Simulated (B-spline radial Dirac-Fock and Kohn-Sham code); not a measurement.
Calculated with a radial B-spline solver, using ΔSCF Dirac-Fock with Breit, self-energy and vacuum polarisation, finite nucleus, configuration average. Electron correlation is not included.

Question: Identify the element and charge state from the binding energies below (tabulated ground configuration; the least bound level is included).

```tsv
level	binding energy (eV)
1s	96036.9
2p1/2	17094.2
3p3/2	3727.4
3d5/2	3094.2
4p1/2	1210.7
5p1/2	424.2
5d	307.0
```

Answer: At¹⁵⁺: Z = 85 with 70 electrons, [Xe] 4f14 5d2. The hydrogen-like estimate √(E/Ry) = 84.0 for the K level lies 1.0 below Z (screening lowers it, relativity raises it); the outermost level, at 307.0 eV, fixes the charge.

Question: Identify the element and charge state from the binding energies below (tabulated ground configuration; the least bound level is included).

| level | binding energy (eV) |
| --- | --- |
| 1s | 119884.1 |
| 2s | 29442.0 |
| 2p | 26592.9 |

Answer: Th⁸³⁺: Z = 90 with 7 electrons, [He] 2s2 2p3. The hydrogen-like estimate √(E/Ry) = 93.9 for the K level lies 3.9 above Z (screening lowers it, relativity raises it); the outermost level, at 26592.9 eV, fixes the charge.

Question: Identify the element and charge state from the binding energies below (tabulated ground configuration; the least bound level is included).

| level | binding energy (eV) |
| --- | --- |
| 1s | 110362.1 |
| 2s | 25414.6 |
| 2p1/2 | 24727.2 |
| 3s | 10124.8 |
| 3p | 9319.5 |

Answer: Ra⁷²⁺: Z = 88 with 16 electrons, [Ne] 3s2 3p4. The hydrogen-like estimate √(E/Ry) = 90.1 for the K level lies 2.1 above Z (screening lowers it, relativity raises it); the outermost level, at 9319.5 eV, fixes the charge.

Question: An atom or ion in its tabulated ground configuration has these computed binding energies (the last is its least bound level). Which is it?

```
level  binding energy (eV)
   2s              29504.1
2p3/2              22461.9
   3s               8532.8
   4s               3076.4
4d5/2               2074.8
4f5/2               1659.3
   5p               1244.9
```

Answer: Md³⁴⁺: Z = 101 with 67 electrons, [Kr] 4d10 4f14 5s2 5p5.

Question: An atom or ion in its tabulated ground configuration has these computed binding energies (the last is its least bound level). Which is it?

| level | binding energy (eV) |
| --- | --- |
| 2p1/2 | 27441.9 |
| 4p1/2 | 1830.1 |
| 4p3/2 | 1432.5 |
| 4d3/2 | 1113.7 |
| 5s | 479.2 |
| 6s | 70.23 |
| 7s | 5.40 |

Answer: Md: Z = 101 with 101 electrons, [Rn] 5f13 7s2.
